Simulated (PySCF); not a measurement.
## Rf⁹⁹⁺: ionisation energy

Rf⁹⁹⁺ [He] 2s2 2p1 [2p1/2^1, M_J = 1/2] → Rf¹⁰⁰⁺ [He] 2s2, as a difference of total energies. All numbers are calculated (PySCF 2.14, the two-component X2C-1e Hamiltonian, in an even-tempered Gaussian basis (16 s from 110 bohr⁻², ratio 2.4; 14 p from 150 bohr⁻², ratio 2.4; 5 d from 460 bohr⁻², ratio 2.6; 4 f from 700 bohr⁻², ratio 2.6)). Correlated levels: nothing frozen; the 26 highest virtual spinors dropped. "Screened" scales the spin-orbit matrix elements by Boettger's factors to mimic the two-electron term; Breit and QED terms are absent.

| method | ionisation energy (eV) |
| --- | --- |
| GHF (spin-free) | 37598.8 |
| GMP2 (spin-free) | 37599.4 |
| GHF (screened spin-orbit) | 43445.4 |
| GMP2 (screened spin-orbit) | 43441.9 |

Question: How much does correlation contribute at GMP2 (screened spin-orbit)?

Answer: 43441.9 − (43445.4) = -3.5 eV, measured against GHF (screened spin-orbit).

For this ion Breit and QED terms and the two-electron picture change, all absent here, outweigh the correlation shift from GHF to GMP2.

The spin-free rows lack the spin-orbit shift.

For comparison: 43400 ± 500 eV (theoretical estimate listed by NIST; NIST Atomic Spectra Database, ionization energies).
